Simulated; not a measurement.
A run on `[CH3][In-]([CH3])([Cl])[SeH2+]` with other settings.

```yaml
crystal:
  periodic: [false, false, false]
  atoms:
    - {symbol: C, position_ang: [-1.748356, -1.087596, 0.978799]}
    - {symbol: In, position_ang: [-0.330296, -0.259352, -0.343840]}
    - {symbol: C, position_ang: [1.503726, -0.721553, -1.318001]}
    - {symbol: Cl, position_ang: [-1.349490, 1.680492, -1.487250]}
    - {symbol: Se, position_ang: [0.795071, 1.735456, 1.672496]}
    - {symbol: H, position_ang: [-1.264166, -1.696030, 1.765776]}
    - {symbol: H, position_ang: [-2.350678, -0.323973, 1.364820]}
    - {symbol: H, position_ang: [-2.426723, -1.830818, 0.399746]}
    - {symbol: H, position_ang: [1.944345, 0.110490, -1.764427]}
    - {symbol: H, position_ang: [1.282014, -1.461467, -2.132286]}
    - {symbol: H, position_ang: [2.187612, -1.204234, -0.606076]}
    - {symbol: H, position_ang: [1.886365, 2.175465, 0.751350]}
    - {symbol: H, position_ang: [-0.134534, 2.688428, 0.948660]}
basis:
  gaussian: {orbitals: def2-TZVPP}
hamiltonian: {xc: {name: B97M-V}}
```

```sh
$ dft run in.yaml --threads 4 --pin off --events-out ev --progress --plain --max-ram 11315MiB
```

It prints (some lines left out):

```
Functional definition: B97M-V
1901 factors; their error is unknown
mean field evaluation 1: about -85222.6649 eV, gradient 8.1e1 eV
mean field evaluation 2: about -85197.8047 eV, gradient 1.1e2 eV
mean field evaluation 4: about -85238.3603 eV, gradient 1.0e1 eV
mean field evaluation 8: about -85238.5955 eV, gradient 3.4e-1 eV
mean field evaluation 16: about -85238.5387 eV, gradient 2.3e-3 eV
mean field -85238.53874817 eV, -3132.4585222385 hartree, gradient 2.5e-5 eV, S^2 0.000000; 0 other end points of the search recorded, 0 dependent functions left out
reference -85238.53884428 eV, -3132.4585257706 hartree; 46, 46 occupied and 268, 268 virtual orbitals, 1901 factors
Total energy: -85238.53884428 eV, -3132.4585257706 hartree
```

Hardware: 4 threads of an Arm Neoverse V1 on a shared host. Wall time 21 s, peak host memory 0.67 GiB.
